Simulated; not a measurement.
Reactions of CH$_{3}$ClMg, SMILES `[CH3][Mg][Cl]`.

Calculated with an electronic-structure code (gas phase, PBE0-D4/def2-TZVP geometries, no zero-point term in ΔE). CCSD(T)/CBS adds triple-zeta CCSD(T) − MP2 to the extrapolated MP2 energy (def2 sets, frozen cores). This one scheme is used for every species, atoms too. Functionals use def2-TZVPP. Open shells (•) are unrestricted, without spin–orbit coupling. Spin–orbit coupling would lower the free atoms: a little for C, Cl. Elements past krypton have def2 core potentials. For Mg, Sn outer-core shells are correlated without core-valence functions, so the limit isn't a true one: a few kJ/mol of doubt a bond, and 10 to 20 or more in all where bonds break to atoms. Each species was taken in one conformer, which may not be the lowest.

```csv
reaction,PBE0-D4 (kJ/mol),HF/CBS(def2) (kJ/mol)
`[CH3][Mg][Cl]` → C• + Cl• + 3 H• + Mg (atom),1880,1448
`[CH3][Mg][Cl]` + `[Cl][SnH3]` → `[CH3][SnH2][Cl]` + `[MgH][Cl]`,-2,-6
`[CH3][Mg][Cl]` + `C=CN[SiH2]Cl` → `C=CN(C)[SiH2]Cl` + `[MgH][Cl]`,51,51
`[CH3][Mg][Cl]` + `CC(C)[Si](Cl)(Cl)Cl` → `C[CH](C)[Mg][Cl]` + `C[Si](Cl)(Cl)Cl`,27,18
`[CH3][Mg][Cl]` + `[SiH3]N[SiH3]` → `[SiH3][N]([SiH3])[Mg][Cl]` + CH₄,-103,-110
```

Task: Give the CCSD(T)/CBS values in the same order. (Estimate.)

Result: The calculation gave: 1898, -2, 58, 28, -111 kJ/mol.

Largest T1 diagnostic: 0.012, for `[Cl][SnH3]`.

Wall-clock times of runs on species here: PBE0-D4/def2-TZVP vibrational analysis (12 runs), 1.7 s to 3.1 min each. They ran on 2 to 4 threads of AMD EPYC 7R13 or Arm Neoverse V2 (where recorded), plus one NVIDIA H100 GPU for 2 of the runs. Some shared hosts and GPUs; development build.
